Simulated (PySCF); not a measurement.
A series of related molecules.

All values: PBE0/pcSseg-1 (PySCF) at GFN2-xTB geometries, gas phase, one conformer each.

Question: Rank by dipole moment, lowest first.
A. `Fc1cc([SiH3])n([SiH3])n1`
B. `[CH3:1][CH:2]([CH3:3])[n:4]1[n:5][c:6]([F:7])[cH:8][c:9]1[SiH3:10]` with C1–C2–N4–N5 -61°
C. `[CH3:1][CH2:2][n:3]1[n:4][c:5]([F:6])[cH:7][c:8]1[C:9]#[N:10]` with C1–C2–N3–N4 102°
D. `[CH3:1][CH2:2][n:3]1[n:4][c:5]([F:6])[cH:7][c:8]1[F:9]` with C1–C2–N3–N4 -89°
E. `[CH3:1][CH2:2][n:3]1[cH:4][cH:5][c:6]([F:7])[n:8]1` with C1–C2–N3–C4 89°
F. `[CH:1]#[C:2][c:3]1[cH:4][c:5]([F:6])[n:7][n:8]1[CH2:9][CH3:10]` with N7–N8–C9–C10 89°

Answer: C (1.58 D), D (2.78 D), A (3.22 D), B (3.37 D), F (3.61 D), E (3.93 D).

Question: Rank by HOMO energy, highest first.
A. `CCn1nc(F)cc1F`
B. `n1(C2CC2)c([SiH3])cc(F)n1`
C. `Fc1cc([SiH3])n([SiH3])n1`
D. `CCn1nc(F)cc1C(F)(F)F`
E. `c1(cc([SiH3])n(C(C)C)n1)F`
F. `CCn1nc(F)cc1C#N`

Answer: B (-6.89 eV), E (-7.13 eV), A (-7.27 eV), C (-7.45 eV), D (-7.65 eV), F (-7.78 eV).

Question: Rank by the lowest Hirshfeld charge on any atom, lowest value first.
A. `C[SiH](C)N1N=C(F)C=C1[SiH3]`
B. `CCn1nc(F)cc1C#N`
C. `n1(c([SiH3])cc(F)n1)[SiH3]`
D. `CCN1N=C(F)C=C1C(F)(F)F`
E. `CCn1nc(F)cc1F`

Answer: A (-0.214 e), B (-0.198 e), E (-0.172 e), C (-0.159 e), D (-0.148 e).

All values together:

```csv
SMILES,change,formula,μ (D),HOMO (eV),LUMO (eV),lowest IAO charge (e),highest IAO charge (e),lowest Hirshfeld charge (e),highest Hirshfeld charge (e)
CCn1nc(F)cc1[SiH3],parent,C5H9FN2Si,3.54,-7.15,-0.31,-0.425 (C),+0.597 (Si),-0.160 (N),+0.318 (Si)
CCn1nc(F)cc1C(F)(F)F,SiH3 replaced by CF3,C6H6F4N2,1.70,-7.65,-0.68,-0.428 (C),+0.800 (C),-0.148 (N),+0.263 (C)
CCn1ccc(F)n1,SiH3 replaced by H,C5H7FN2,3.93,-7.10,0.32,-0.427 (C),+0.362 (C),-0.169 (N),+0.100 (C)
CCn1nc(F)cc1C#N,SiH3 replaced by CN,C6H6FN3,1.58,-7.78,-1.53,-0.427 (C),+0.367 (C),-0.198 (N),+0.111 (C)
C#CCn1nc(F)cc1[SiH3],C2H5 replaced by propargyl,C6H7FN2Si,3.43,-7.32,-0.43,-0.279 (N),+0.598 (Si),-0.161 (N),+0.315 (Si)
C[SiH](C)n1nc(F)cc1[SiH3],C2H5 replaced by SiHMe2,C5H11FN2Si2,2.92,-7.31,-0.40,-0.730 (C),+1.047 (Si),-0.214 (C),+0.430 (Si)
CC(C)n1nc(F)cc1[SiH3],C2H5 replaced by iPr,C6H11FN2Si,3.37,-7.13,-0.23,-0.426 (C),+0.595 (Si),-0.144 (N),+0.316 (Si)
Fc1cc([SiH3])n(C2CC2)n1,C2H5 replaced by cPr,C6H9FN2Si,3.33,-6.89,-0.33,-0.296 (C),+0.597 (Si),-0.142 (N),+0.317 (Si)
Fc1cc([SiH3])n([SiH3])n1,C2H5 replaced by SiH3,C3H7FN2Si2,3.22,-7.45,-0.56,-0.276 (N),+0.760 (Si),-0.159 (N),+0.384 (Si)
CCn1nc(F)cc1F,SiH3 replaced by F,C5H6F2N2,2.78,-7.27,0.45,-0.427 (C),+0.375 (C),-0.172 (N),+0.122 (C)
C#Cc1cc(F)nn1CC,SiH3 replaced by ethynyl,C7H7FN2,3.61,-7.06,-0.93,-0.426 (C),+0.365 (C),-0.155 (N),+0.104 (C)
C=CCn1nc(F)cc1[SiH3],C2H5 replaced by allyl,C6H9FN2Si,3.57,-7.19,-0.33,-0.309 (C),+0.600 (Si),-0.163 (N),+0.311 (Si)
```

Conformers: `[CH3:1][CH2:2][n:3]1[n:4][c:5]([F:6])[cH:7][c:8]1[SiH3:9]` with C1–C2–N3–N4 -86°; `[CH3:1][CH2:2][n:3]1[n:4][c:5]([F:6])[cH:7][c:8]1[C:9]([F:10])([F:11])[F:12]` with C1–C2–N3–N4 -86°; `[CH3:1][CH2:2][n:3]1[cH:4][cH:5][c:6]([F:7])[n:8]1` with C1–C2–N3–C4 89°; `[CH3:1][CH2:2][n:3]1[n:4][c:5]([F:6])[cH:7][c:8]1[C:9]#[N:10]` with C1–C2–N3–N4 102°; `[CH:1]#[C:2][CH2:3][n:4]1[n:5][c:6]([F:7])[cH:8][c:9]1[SiH3:10]` with C2–C3–N4–N5 102°; `[CH3:1][SiH:2]([CH3:3])[n:4]1[n:5][c:6]([F:7])[cH:8][c:9]1[SiH3:10]` with C1–Si2–N4–N5 81°; `[CH3:1][CH:2]([CH3:3])[n:4]1[n:5][c:6]([F:7])[cH:8][c:9]1[SiH3:10]` with C1–C2–N4–N5 -61°; `[F:1][c:2]1[cH:3][c:4]([SiH3:5])[n:6]([CH:7]2[CH2:8][CH2:9]2)[n:10]1` with C4–N6–C7–C8 141°; `[CH3:1][CH2:2][n:3]1[n:4][c:5]([F:6])[cH:7][c:8]1[F:9]` with C1–C2–N3–N4 -89°; `[CH:1]#[C:2][c:3]1[cH:4][c:5]([F:6])[n:7][n:8]1[CH2:9][CH3:10]` with N7–N8–C9–C10 89°; `[CH2:1]=[CH:2][CH2:3][n:4]1[n:5][c:6]([F:7])[cH:8][c:9]1[SiH3:10]` with C1–C2–C3–N4 125°, C2–C3–N4–N5 104°.

Give the shifts from the parent, `CCn1nc(F)cc1[SiH3]`.

| SMILES | change in μ (D) | change in HOMO (eV) | change in LUMO (eV) |
| --- | --- | --- | --- |
| CCn1nc(F)cc1C(F)(F)F | -1.84 | -0.50 | -0.37 |
| CCn1ccc(F)n1 | +0.39 | +0.05 | +0.63 |
| CCn1nc(F)cc1C#N | -1.96 | -0.63 | -1.22 |
| C#CCn1nc(F)cc1[SiH3] | -0.11 | -0.17 | -0.12 |
| C[SiH](C)n1nc(F)cc1[SiH3] | -0.62 | -0.16 | -0.09 |
| CC(C)n1nc(F)cc1[SiH3] | -0.17 | +0.02 | +0.08 |
| Fc1cc([SiH3])n(C2CC2)n1 | -0.21 | +0.26 | -0.02 |
| Fc1cc([SiH3])n([SiH3])n1 | -0.32 | -0.30 | -0.25 |
| CCn1nc(F)cc1F | -0.76 | -0.12 | +0.76 |
| C#Cc1cc(F)nn1CC | +0.07 | +0.09 | -0.62 |
| C=CCn1nc(F)cc1[SiH3] | +0.03 | -0.04 | -0.02 |

Run times: 12 timed runs behind this (PBE0/pcSseg-1 NMR shielding; inputs of 15 to 21 atoms) took 22 s to 2.2 min of wall time each (median 50 s), on one thread of Arm Neoverse V1 or Arm Neoverse V2 (where recorded). Some hosts were shared with other jobs, which can slow a run.
